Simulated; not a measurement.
## Relative stability

Two relaxed structures of C2H3NSi, singlet (PBE0-D4/def2-TZVP; forces vanish, vibrations not checked).

A:

C1  (-0.316, 1.068, 1.002)
C2  (0.131, 0.288, 0.190)
N3  (0.668, -0.519, -0.672)
Si4  (0.376, -1.739, -1.643)
H5  (-0.927, -2.422, -1.841)
H6  (-0.710, 1.751, 1.714)
H7  (1.498, -2.263, -2.437)
(Å)

B:

```xyz
7
angstrom
C -0.5361 1.0854 1.1041
C -0.2133 0.1711 0.2223
N 0.0922 -0.6620 -0.5853
Si 0.2671 -1.9302 -1.7040
H -1.5365 1.1176 1.5147
H 0.1955 1.8138 1.4270
H 1.7311 -1.5958 -1.9788
```

Program: an electronic-structure code. Basis: def2-TZVPP. Cores are frozen in the correlated methods. B3LYP uses VWN-RPA correlation.

**Question.** Which structure is lower at CCSD(T), and by how much? (Judge from chemistry; the value comes from the calculation.)

**Answer.** By the calculation: B, by 1.012 eV (electronic energy, against the other). By their contacts, A is C₂H₃NSi (C#CN=[SiH2]) and B is C₂H₃NSi ([CH2][C][N][SiH]).

All methods give the same order:

```json
{"method": "PBE-D4", "E(B) − E(A) (eV)": "-1.124"}
{"method": "r2SCAN-D4", "E(B) − E(A) (eV)": "-1.035"}
{"method": "PBE0-D4", "E(B) − E(A) (eV)": "-1.115"}
{"method": "B3LYP-D4", "E(B) − E(A) (eV)": "-1.093"}
{"method": "wB97M-V", "E(B) − E(A) (eV)": "-1.135"}
{"method": "HF", "E(B) − E(A) (eV)": "-1.148"}
{"method": "MP2", "E(B) − E(A) (eV)": "-0.789"}
{"method": "CCSD", "E(B) − E(A) (eV)": "-1.052"}
{"method": "CCSD(T)", "E(B) − E(A) (eV)": "-1.012"}
```

No T1 diagnostic of these runs exceeds 0.020. The restricted Hartree–Fock reference is unstable towards an unrestricted one at one or more of these structures.

Labels in which every atom is bracketed show which atoms are joined, not bond orders.

For scale, one of the runs: CCSD(T)/def2-TZVPP, 177 basis functions, launched by `dft run in.yaml --threads 2 --pin off --events-out ev --progress --plain --max-ram 4352MiB`. The run took 33 s on 2 CPU threads of an Arm Neoverse V2 (shared host), with 1.6 GiB of host memory at its peak.
